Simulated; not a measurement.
Values are calculated unless marked as measured or tabulated.
All-electron atom: Tc2+ in [Kr] 4d5 (the NIST ground configuration).

Code: a radial shooting solver on a logarithmic mesh with Libxc functionals. Model: scalar-relativistic Kohn-Sham, revPBE, spin-polarised, spherical densities, finite nucleus; open shells are filled with parallel spins first (spin-orbit coupling, left out, can overturn this in heavy ions); Fermi nuclear charge, rms radius 4.4112 fm.

Energy parts (eV):
total: -116602.634
kinetic: 120399.235
electron-nucleus: -280355.113
Hartree: 46843.268
exchange-correlation: -3490.024

Orbitals (lengths in bohr, moments of r in powers of bohr; <r^-3> diverges for s and p1/2):
| orbital | occ. | eigenvalue (eV) | <1/r> | <r> | <r^2> | <r^-3> |
|---|---|---|---|---|---|---|
| 1s up | 1 | -20884.76 | 44.71 | 0.03428 | 0.001586 | - |
| 1s down | 1 | -20884.77 | 44.71 | 0.03428 | 0.001586 | - |
| 2s up | 1 | -2993.386 | 10.09 | 0.1496 | 0.02638 | - |
| 2s down | 1 | -2992.737 | 10.09 | 0.1496 | 0.02637 | - |
| 2p up | 3 | -2680.385 | 9.793 | 0.1304 | 0.02077 | 2768 |
| 2p down | 3 | -2679.906 | 9.794 | 0.1304 | 0.02076 | 2769 |
| 3s up | 1 | -534.5205 | 3.481 | 0.4153 | 0.1975 | - |
| 3s down | 1 | -534.2117 | 3.480 | 0.4153 | 0.1975 | - |
| 3p up | 3 | -431.8142 | 3.312 | 0.4163 | 0.2016 | 468.2 |
| 3p down | 3 | -431.4576 | 3.312 | 0.4162 | 0.2015 | 467.8 |
| 3d up | 5 | -265.7740 | 3.082 | 0.3990 | 0.1911 | 62.66 |
| 3d down | 5 | -265.1901 | 3.082 | 0.3989 | 0.1908 | 62.63 |
| 4s up | 1 | -90.6512 | 1.284 | 1.062 | 1.276 | - |
| 4s down | 1 | -87.3203 | 1.297 | 1.054 | 1.258 | - |
| 4p up | 3 | -62.7685 | 1.143 | 1.175 | 1.579 | 68.80 |
| 4p down | 3 | -59.1279 | 1.155 | 1.167 | 1.559 | 70.73 |
| 4d up | 5 | -23.7676 | 0.8257 | 1.602 | 3.051 | 5.200 |
| 4d down | 0 | -19.9518 | 0.8163 | 1.640 | 3.233 | 5.154 |

The highest occupied level is 4d up at -23.768 eV. The density falls to 0.001 e/bohr^3 at r = 3.51 bohr. The spin density at the nucleus is -4.344 e/bohr^3 (1s -0.025, 2s -1.253, 3s 0.689, 4s -3.755). The electron density at the nucleus is 1.023e+05 e/bohr^3 (large components only).

Cost: the run behind this took 0.23 s (wall time) on one thread (processor not recorded).
